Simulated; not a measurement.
Reaction (silylene formation by 1,1-elimination): `B[SiH](O)OC` → `BO` + `CO[SiH]`

Computed with an electronic-structure code on PBE0-D4/def2-TZVP structures; ΔE is electronic, products minus reactants. CCSD(T)/CBS is the MP2 limit (def2-TZVPP, def2-QZVPP) plus CCSD(T) − MP2 in def2-TZVPP, frozen cores. This one scheme is used for every species. DFT in def2-TZVPP. B3LYP here is the variant with VWN-RPA as its local correlation; programs differ in this. Each species was taken in one conformer, which may not be the lowest.

```json
{"level": "PBE-D4", "ΔE (kJ/mol)": "103.6"}
{"level": "B3LYP-D4", "ΔE (kJ/mol)": "104.1"}
{"level": "ωB97X-V", "ΔE (kJ/mol)": "125.3"}
{"level": "PBE", "ΔE (kJ/mol)": "95.9"}
{"level": "B3LYP", "ΔE (kJ/mol)": "92.0"}
{"level": "CCSD(T)/def2-TZVPP", "ΔE (kJ/mol)": "109.8"}
{"level": "MP2/def2-QZVPP", "ΔE (kJ/mol)": "126.0"}
{"level": "MP2/CBS(def2)", "ΔE (kJ/mol)": "129.2"}
```

Task: What does CCSD(T)/CBS give? (Best estimate.)

Result: The calculation gave: +117.5 kJ/mol. The listed levels differ from it by -13.9, -13.4, 7.8, -21.6, -25.5, -7.7, 8.5, 11.7 kJ/mol.

Largest T1 diagnostic among the species: 0.015.

The D4 term adds +12.1 kJ/mol with B3LYP and +6.8 kJ/mol with PBE0; it sums over pairs of atoms, weighted by their polarisabilities, and B3LYP, whose exchange is more repulsive, gets the larger term. From PBE to PBE0 (25 % exact exchange), in def2-TZVPP and without D4, ΔE moves by +18.1 kJ/mol.

CCSD(T)/CBS has its own doubt, a few kJ/mol and more with outer-core shells, so smaller differences from it don't rank the levels.

Wall times of runs on species here (5 to 12 atoms): PBE0-D4/def2-TZVPP single point (3 runs), 0.65 to 1.6 s each on 2 to 4 threads; wB97X-V/def2-TZVPP single point (3 runs), 2.3 to 4.2 s each on 2 to 4 threads; MP2/def2-QZVPP single point (2 runs), 11 to 17 s each on 2 to 4 threads; CCSD(T)/def2-QZVPP single point, 37 s on 2 threads. The processor was Intel Xeon 6975P-C (where recorded). Some hosts were shared, and the program was a development build.
